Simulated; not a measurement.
A search over several starts for the lowest SCF solution of V2C2⁻ at the given spin, in a small basis.

```yaml
crystal:
  periodic: [false, false, false]
  atoms:
    - {symbol: V, position_ang: [1.692437, 0.098634, -0.017241]}
    - {symbol: V, position_ang: [-1.692431, -0.098909, 0.017100]}
    - {symbol: C, position_ang: [0.026544, -0.344483, 0.630885]}
    - {symbol: C, position_ang: [-0.026540, 0.344759, -0.630744]}
basis:
  gaussian: {orbitals: def2-SVP}
total_charge: -1
magnetization: {spin_polarized: true, initial_magnetization: 1}
hamiltonian: {xc: pbe0, dispersion: d4}
output: {orbitals: {seedname: orbitals}}
```

```sh
$ dft run in.yaml --threads 4 --pin off --events-out ev --progress --plain --max-ram 3916MiB
```

Output, abridged:

```
Functional definition: PBE0
991 factors; integrals over basis functions are off by at most 7.9e-4 eV
mean field evaluation 1: about -53409.2616 eV, gradient 4.2e1 eV
mean field evaluation 2: about -53272.5312 eV, gradient 1.8e2 eV
mean field evaluation 4: about -53414.2475 eV, gradient 2.9e1 eV
mean field evaluation 8: about -53417.7770 eV, gradient 9.5e-1 eV
mean field evaluation 16: about -53419.8463 eV, gradient 2.6e0 eV
mean field evaluation 32: about -53420.2528 eV, gradient 6.7e-4 eV
mean field evaluation 64: about -53368.7982 eV, gradient 7.4e1 eV
mean field evaluation 96: about -53418.7567 eV, gradient 1.7e0 eV
mean field evaluation 128: about -53419.1417 eV, gradient 2.3e0 eV
mean field evaluation 160: about -53420.2607 eV, gradient 2.4e-1 eV
mean field evaluation 192: about -53420.2606 eV, gradient 2.4e-1 eV
mean field evaluation 224: about -53418.8203 eV, gradient 3.1e-1 eV
mean field evaluation 256: about -53419.4150 eV, gradient 4.9e-2 eV
mean field evaluation 288: about -53420.1501 eV, gradient 2.2e0 eV
mean field evaluation 320: about -53420.6775 eV, gradient 3.1e-1 eV
mean field evaluation 352: about -53419.8392 eV, gradient 2.5e-1 eV
mean field -53420.72350648 eV, -1963.1753789961 hartree, gradient 2.8e-6 eV, S^2 3.677662; 18 other end points of the search recorded, 0 dependent functions left out
reference -53420.72353067 eV, -1963.1753798853 hartree; 30, 29 occupied and 60, 61 virtual orbitals, 991 factors
Total energy: -53420.85266274 eV, -1963.1801254013 hartree
```

It took 52 s on 4 threads of Arm Neoverse V1 on a shared host.

Other converged states that the search met: 0.47 eV higher (⟨S²⟩ = 3.15).

The charge -1 doublet is spin-contaminated (final ⟨S²⟩ up to 3.68, 0.75 for a pure state). The highest occupied level of the charge -1 doublet lies above zero (up to 0.66 eV). It is a level of α spin, whose loss leaves a singlet; that state wasn't run at this geometry and level. The electron is either unbound and held by the finite basis, or the level is raised by self-interaction error. The structure comes from a short search, and lower isomers may exist.
